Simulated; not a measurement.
One composition, many first guesses: [GeH5O4]+, drawn as [OH][Ge]([OH])([OH])[OH2+]. Multiplicity 1 throughout.

Start A:

```xyz
10

O      0.2645    -0.2418     1.7224
Ge     0.4811    -0.0769     0.0783
O      0.5658    -1.4427    -0.8775
O      1.2085     1.3299    -0.4538
O     -1.5276     0.4065    -0.4312
H      0.0589    -1.0945     2.1189
H      1.3637    -1.9765    -0.9234
H      1.5588     1.9668     0.1770
H     -1.8752     1.3089    -0.4609
H     -2.0983    -0.1799    -0.9502
```
Charge +1, spin multiplicity 1.

Level of theory: PBE0/def2-TZVP, restricted as run.

```tsv
	start	first stationary point	final structure	point group; torsions O1-Ge2-O5-H9, O5-Ge2-O3-H7 (°)	ΔE (kcal/mol)
A	torsions set: O1-Ge2-O5-H9 = 90 deg, O5-Ge2-O3-H7 = 180 deg	minimum	same bonds	C1; 80, 132	0.0
B	flat 2D drawing taken as the geometry	minimum of the loosely bound pieces	complex of GeH3O3 + H2O (closest contact O···H 1.5 Å, total charge +1), O.[OH][Ge]([OH])=[OH+]	Cs	20.6
C	torsions set: O1-Ge2-O5-H9 = 90 deg, O5-Ge2-O3-H7 = -60 deg	minimum	same bonds	C1; 81, 131	0.0
D	torsions set: O1-Ge2-O5-H9 = 60 deg, O5-Ge2-O3-H7 = 90 deg	minimum	same bonds	C1; 80, 132	0.0
E	reference geometry (rough xTB geometry)	minimum	same bonds	C1; 80, 131	0.0
F	torsions set: O1-Ge2-O5-H9 = -60 deg, O5-Ge2-O3-H7 = 0 deg	minimum	same bonds	C1; -38, 91	0.0
G	torsions set: O1-Ge2-O5-H9 = 120 deg, O5-Ge2-O3-H7 = 120 deg	minimum	same bonds	C1; 80, 132	0.0
```

ΔE is the electronic energy of the final structure above the lowest one found. Bonds are judged by distance (1.2 times the sum of covalent radii, 1.32 for bridging hydrogen, 1.5 where pieces are held stiffly; atoms across a flat four-ring of two O, N, S or halogen bridges, and doubly bridged s-block atoms, are not joined). An optimiser finds the nearest stationary point, so a lower structure may exist.
B: The run left the plane of its flat start without a push: numerical noise or an electronic solution of lower symmetry broke it.
B: Which piece holds the charge is not read from the run.
B: Distances between the pieces and their soft modes are only loosely converged.
